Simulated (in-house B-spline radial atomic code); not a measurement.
Spin-orbit splittings of orbital energies (j = l + 1/2 less j = l - 1/2) and ratios of mean radii (lower j over upper j) along the 36-electron series, configuration [Ar] 3d10 4s2 4p6. Computed with a B-spline radial code for spherical atoms: Dirac-Hartree-Fock, average of the configuration, finite nuclei.

```csv
ion,Z,splitting of 3p (eV),radius ratio of 3p,splitting of 2p (eV),radius ratio of 2p,splitting of 3d (eV),radius ratio of 3d
Ac53+,89,779.03,0.89741,3259.45,0.83232,160.7,0.96565
Th54+,90,825.41,0.89466,3443.18,0.82785,169.44,0.96484
Pa55+,91,?,?,?,?,?,?
U56+,92,925.47,0.88896,3838.5,0.81863,188,0.96317
Np57+,93,979.43,0.88602,4051.07,0.81388,197.85,0.96233
Pu58+,94,1036.08,0.88301,4273.91,0.80903,208.09,0.96147
Am59+,95,1095.67,0.87993,4507.9,0.80409,218.73,0.9606
Cm60+,96,1158.36,0.87677,4753.59,0.79903,229.78,0.95972
Bk61+,97,1224.22,0.87355,5011.35,0.79387,241.26,0.95883
Cf62+,98,1293.43,0.87025,5281.83,0.7886,253.17,0.95792
Es63+,99,1366.2,0.86686,5565.79,0.78322,265.52,0.95701
Fm64+,100,?,?,?,?,?,?
Md65+,101,?,?,?,?,?,?
No66+,102,1607.63,0.85622,6505.43,0.76639,305.39,0.9542
Lr67+,103,1696.49,0.85251,6850.45,0.76053,319.65,0.95324
Rf68+,104,1789.97,0.84869,7213.01,0.75454,334.41,0.95227
Db69+,105,1888.29,0.84478,7593.98,0.74842,349.7,0.95129
```

(1) Fill in the row of Pa55+.

(2) Fill in the row of Fm64+.

(3) Fill in the row of Md65+.

(4) With what power of Z does the column «splitting of 3d (eV)» change over this range?

Answers

(1) splitting of 3p (eV): 874.2; radius ratio of 3p: 0.89184; splitting of 2p (eV): 3636.15; radius ratio of 2p: 0.82328; splitting of 3d (eV): 178.54; radius ratio of 3d: 0.96401.

(2) splitting of 3p (eV): 1442.67; radius ratio of 3p: 0.8634; splitting of 2p (eV): 5863.82; radius ratio of 2p: 0.77773; splitting of 3d (eV): 278.34; radius ratio of 3d: 0.95608.

(3) splitting of 3p (eV): 1523.09; radius ratio of 3p: 0.85986; splitting of 2p (eV): 6176.79; radius ratio of 2p: 0.77212; splitting of 3d (eV): 291.62; radius ratio of 3d: 0.95515.

(4) A fit of the logarithm of its size against log Z from Z = 89 to 105 has slope 4.70. An unscreened hydrogenic electron would give 4 at low Z; screening and relativity both raise the apparent power.

Timing: 17 timed runs behind this needed 0.37 to 0.68 s of wall time each (median 0.61 s), on one thread (processor not recorded).
